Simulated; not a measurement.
Isolated molecules relaxed with PBE0-D4/def2-TZVP; ΔE leaves out vibrations. CBS: MP2 limit from def2 TZ/QZ plus the TZ coupled-cluster correction, frozen cores. Functionals use def2-TZVPP. B3LYP here is the variant with VWN-RPA as its local correlation; programs differ in this. Each species was taken in one conformer, which may not be the lowest.

Consider the substitution at a C–Si bond: `C[SiH](O)[SiH2]O` + `FC(F)(F)S` → `CSC(F)(F)F` + `O[SiH2][SiH2]O`.

| level | ΔE (kcal/mol) |
| --- | --- |
| r2SCAN-D4 | 11.2 |
| ωB97M-V | 11.2 |
| B2PLYP | 10.8 |
| B3LYP | 10.6 |
| MP2/def2-TZVPP | 11.3 |
| CCSD(T)/def2-TZVPP | 11.3 |
| SCS-MP2/def2-QZVPP | 10.5 |
| HF/CBS(def2) | 10.1 |

(1) What does CCSD(T)/CBS give? (An estimate is asked.)

Largest T1 diagnostic among the species: 0.012.

Answers

(1) The program gave: +10.8 kcal/mol. The listed levels differ from it by 0.4, 0.4, 0.0, -0.2, 0.5, 0.5, -0.3, -0.7 kcal/mol.

In def2-TZVPP, CCSD(T) changes the Hartree–Fock value by +1.1 kcal/mol (the triples alone add −0.1 kcal/mol) and MP2 changes it by +1.2 kcal/mol.

CCSD(T)/CBS has its own doubt, a few kJ/mol and more with outer-core shells, so smaller differences from it don't rank the levels.

Wall times of runs on species here (6 to 13 atoms): PBE0-D4/def2-TZVPP single point (4 runs), 1.4 to 5 s each; CCSD(T)/def2-TZVPP single point (4 runs), 29 s to 4.4 min each. They ran on 2 to 4 threads of AMD EPYC 7B13 or Arm Neoverse V2 (where recorded). Some hosts were shared with other jobs. The program was a development build.
